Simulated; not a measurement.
`[SiH3]/C=[CH]\[GaH2]` + `[CH3][AlH][OH]` → `[CH3][AlH][O][SiH3]` + `C=[CH][GaH2]` at 500 K and 1 bar (ligand exchange at the Si–C bond).

Calculated with an electronic-structure code (gas phase, PBE0-D4/def2-TZVP geometries, no zero-point term in ΔE). CCSD(T)/CBS is the MP2 limit (def2-TZVPP, def2-QZVPP) plus CCSD(T) − MP2 in def2-TZVPP, frozen cores. For Ga outer-core shells are correlated without core-valence functions, which leaves a few kJ/mol of doubt a bond. Scalar relativity is left out up to krypton. Each species was taken in one conformer, which may not be the lowest.

```tsv
species	CCSD(T)/CBS energy (Eh)	H − E (kJ/mol)	S (J/(mol·K))
`[SiH3]/C=[CH]\[GaH2]`	-2293.28490	232.1	406.9
`[CH3][AlH][OH]`	-358.31021	183.4	355.6
`[CH3][AlH][O][SiH3]`	-648.63113	239.4	464.5
`C=[CH][GaH2]`	-2003.00582	178.3	344.1
```

H − E and S are ideal-gas, rigid-rotor, harmonic terms from PBE0-D4/def2-TZVP, for one conformer and one mirror image of each species. 1 Eh = 2625.50 kJ/mol, R = 8.31446 J/(mol·K).

By hand: ΔE, ΔH, ΔS and ΔG.

ΔE = (-648.63113) + (-2003.00582) − (-2293.28490) − (-358.31021) = -0.04184 Eh = -109.9 kJ/mol. Δ(H − E) = 239.4 + 178.3 − 232.1 − 183.4 = 2.2, so ΔH = -107.7 kJ/mol. ΔS = 464.5 + 344.1 − 406.9 − 355.6 = 46.1 J/(mol·K). ΔG = -107.7 − 500 × (46.1)/1000 = -130.8 kJ/mol.

By hand: the equilibrium constant, and the temperature at which ΔG would vanish if ΔH and ΔS stayed fixed.

log₁₀ K = −ΔG/(RT ln 10) = 13.7. ΔH and −TΔS have one sign here, so there is no such temperature.

ΔH outweighs TΔS. A doubt of 5 kJ/mol in ΔE shifts log₁₀ K by 0.5 here. Other conformers and mirror images would add mixing entropy, several J/(mol·K) or more a flexible species. Modes under 60 cm⁻¹, often nearly free rotors, make the harmonic entropy too high. These are equilibria of isolated gas molecules and say nothing of rates. Largest T1 diagnostic: 0.013 (customary marks: 0.02 for closed shells, 0.045 for open ones).

Wall times of runs on species here (8 to 11 atoms): PBE0-D4/def2-TZVPP single point (4 runs), 1.4 to 6 s each; PBE0-D4/def2-TZVP relaxation (4 runs), 13 to 32 s each; MP2/def2-QZVPP single point (4 runs), 9 to 31 s each; CCSD(T)/def2-TZVPP single point (4 runs), 27 s to 1.9 min each; PBE0-D4/def2-TZVP vibrational analysis (4 runs), 51 s to 3.6 min each. They ran on 2 to 4 threads of Arm Neoverse V2 (where recorded). Some hosts were shared, so the times are rough. The program was a development build.
